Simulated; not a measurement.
All-electron atom: Cd4+ in [Kr] 4d7 5d1 (not the ground configuration). Calculated with a radial shooting solver on a logarithmic mesh with Libxc functionals: Dirac Kohn-Sham, PBE, spin-unpolarised, spherical densities, point nucleus; open shells fill j = l - 1/2 first.

Radial electron density D(r) = 4 pi r^2 rho(r):

r (bohr)  D(r) (e/bohr)
0.002171          5.176
0.002895          8.280
0.003862          12.94
0.005151          19.61
0.006925          28.81
0.009236          39.63
0.01232           50.77
0.01643           59.38
0.02209           62.28
0.02946           58.68
0.0393            53.85
0.05241           56.67
0.07047           69.62
0.09398           78.11
0.1254            68.45
0.1672            53.81
0.2248            57.55
0.2998            62.43
0.3999            42.33
0.5333            20.50
0.717             18.85
0.9564            18.13
1.276             9.574
1.701             2.863
2.287            0.7620
3.051            0.4593
4.069            0.2055
5.427           0.03363
7.296          0.001265

D(r) has 4 maxima, at r = 0.0214, 0.0940, 0.281, 0.821 bohr, and minima at 0.0422, 0.183, 0.621 bohr, inside which lie 2.03, 11.16, 29.01 electrons.

Time and hardware: the calculation behind this took 0.21 s on one thread (processor not recorded).
